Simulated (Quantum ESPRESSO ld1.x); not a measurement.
The numbers below are computed, except where a source is named.
All-electron atom: Sm I in [Xe] 4f7.5 6s0.5 (fractional occupations, a model configuration). Code: ld1.x of Quantum ESPRESSO 7.5. Model: Dirac Kohn-Sham, PBE, spin-unpolarised, spherical densities, point nucleus; open shells are shared between the two j in proportion to 2j + 1.

Normalised radial functions P(r) = r R(r) (large component), r in bohr:

r	5s1/2	5p1/2	4f5/2
0.0009575	0.0377	0.0024	0.0000
0.00134	0.0495	0.0035	0.0000
0.00186	0.0640	0.0052	0.0000
0.002603	0.0819	0.0080	0.0000
0.003642	0.1026	0.0126	0.0000
0.005097	0.1243	0.0200	0.0000
0.007075	0.1428	0.0316	0.0000
0.009901	0.1523	0.0503	0.0000
0.01385	0.1412	0.0785	0.0001
0.01939	0.0962	0.1175	0.0003
0.02691	0.0104	0.1627	0.0009
0.03766	-0.1115	0.2021	0.0028
0.0527	-0.2207	0.2026	0.0085
0.07375	-0.2268	0.1213	0.0244
0.1024	-0.0584	-0.0531	0.0629
0.1433	0.2283	-0.2524	0.1487
0.2005	0.3481	-0.2810	0.3078
0.2805	0.0420	-0.0003	0.5433
0.3894	-0.4311	0.3771	0.7916
0.5449	-0.4260	0.3913	0.9516
0.7625	0.2493	-0.1328	0.9268
1.067	0.8940	-0.7298	0.7528
1.481	0.9226	-0.8955	0.5369
2.073	0.5171	-0.6299	0.3409
2.9	0.1626	-0.2736	0.2025
4.059	0.0264	-0.0705	0.1187
5.634	0.0020	-0.0099	0.0703
7.884	0.0000	-0.0005	0.0389
11.03	0.0000	0.0000	0.0193
15.44	0.0000	0.0000	0.0091
21.43	0.0000	0.0000	0.0035
29.99	0.0000	0.0000	0.0006

5s1/2: eigenvalue -42.086 eV, 4 radial nodes at r = 0.0278, 0.110, 0.289, 0.687 bohr, <r> = 1.43 bohr, 90 % of the charge inside 2.06 bohr. 5p1/2: eigenvalue -24.945 eV, 3 radial nodes at r = 0.0939, 0.281, 0.712 bohr, <r> = 1.63 bohr, 90 % of the charge inside 2.40 bohr. 4f5/2: eigenvalue -0.753 eV, 0 radial nodes, <r> = 1.19 bohr, 90 % of the charge inside 2.17 bohr.

Timing: the calculation behind this took 2.9 s of wall time on one thread (processor not recorded).
